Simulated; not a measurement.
Species: Ta III. Configuration: [Xe] 4f14 5d2.75 5f0.25 (fractional occupations, a model configuration). Calculated with a radial shooting solver on a logarithmic mesh with Libxc functionals: scalar-relativistic Kohn-Sham, PBE, spin-polarised, spherical densities, point nucleus; open shells are filled with parallel spins first (spin-orbit coupling, left out, can overturn this in heavy ions).

Normalised radial functions P(r) = r R(r), r in bohr:

```
   r/bohr * 5p down, o 4f down, + 6s up (the largest magnitude, 1.26, reaches the edge; | marks zero, & curves that meet)
  0.00112                             &+
 0.001555                             &+
 0.002159                             &+
 0.002997                             &+
 0.004161                             &+
  0.00573                             o&
 0.007954                             o&
  0.01104                             o+*
  0.01533                             o+ *
  0.02128                             &   *
   0.0293                            +o    *
  0.04068                           + o    *
  0.05647                           + |o  *
  0.07839                            +* o
   0.1088                        *    | + o
   0.1511                     *       |  +     o
    0.208                          *  |+             o
   0.2888                          +  |      *               o
   0.4009                         +   |          *               o
   0.5565                             |+*                       o
   0.7725               *             |      +            o
    1.072       *                     |    +      o
    1.477           *             +   |     o
     2.05                +   *        | o
    2.846               +          *  |o
    3.951                    +        &
    5.484                          +  &
    7.613                             &
    10.48                             &
    14.55                             &
     20.2                             &
```

5p down: eigenvalue -55.656 eV, 3 radial nodes at r = 0.0804, 0.234, 0.583 bohr, <r> = 1.28 bohr, 90 % of the charge inside 1.88 bohr. 4f down: eigenvalue -41.758 eV, 0 radial nodes, <r> = 0.636 bohr, 90 % of the charge inside 1.06 bohr. 6s up (empty): eigenvalue -20.046 eV, 5 radial nodes at r = 0.0222, 0.0886, 0.229, 0.528, 1.31 bohr, <r> = 2.83 bohr, 90 % of the charge inside 4.07 bohr.

Timing: the run behind this took 0.34 s on one thread (processor not recorded).
